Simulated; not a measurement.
Results of a calculation; reference values are marked as such.
The nuclear charge of the radon ion Rn+ is varied continuously with 85 electrons held in [Hg] 6p5. Level of theory: Dirac Kohn-Sham, LDA (Slater exchange, Perdew-Wang correlation), spin-unpolarised, spherical densities, finite nucleus; open shells fill j = l - 1/2 first; Fermi nuclear charge, rms radius 5.6915 fm (a radial shooting solver on a logarithmic mesh with Libxc functionals). By the Hellmann-Feynman theorem dE/dZ = E(electron-nucleus)/Z, the electronic potential at the nucleus (averaged over a nucleus of fixed radius).

Z,E (hartree),E(electron-nucleus)/Z (hartree),HOMO,e(HOMO) (eV),<r> HOMO (bohr)
85,-22907.1998,-685.395,6p3/2,-5.944,2.764
85.2,-23044.5465,-688.073,6p3/2,-7.599,2.686
85.4,-23182.4292,-690.755,6p3/2,-9.331,2.615
85.6,-23320.8488,-693.442,6p3/2,-11.135,2.552
85.8,-23459.8065,-696.135,6p3/2,-13.007,2.494
86,-23599.3034,-698.834,6p3/2,-14.943,2.440
86.2,-23739.3406,-701.539,6p3/2,-16.942,2.391
86.4,-23879.9193,-704.250,6p3/2,-19.000,2.344
86.6,-24021.0408,-706.967,6p3/2,-21.116,2.301
86.8,-24162.7063,-709.690,6p3/2,-23.288,2.261
87,-24304.9172,-712.420,6p3/2,-25.515,2.222

The central difference of E at Z = 86 is -698.835 hartree, to compare with the third column; the second derivative is -13.5 hartree.

Cost: 11 timed runs behind this needed 0.18 to 0.19 s of wall time each (median 0.18 s), on one thread (processor not recorded).
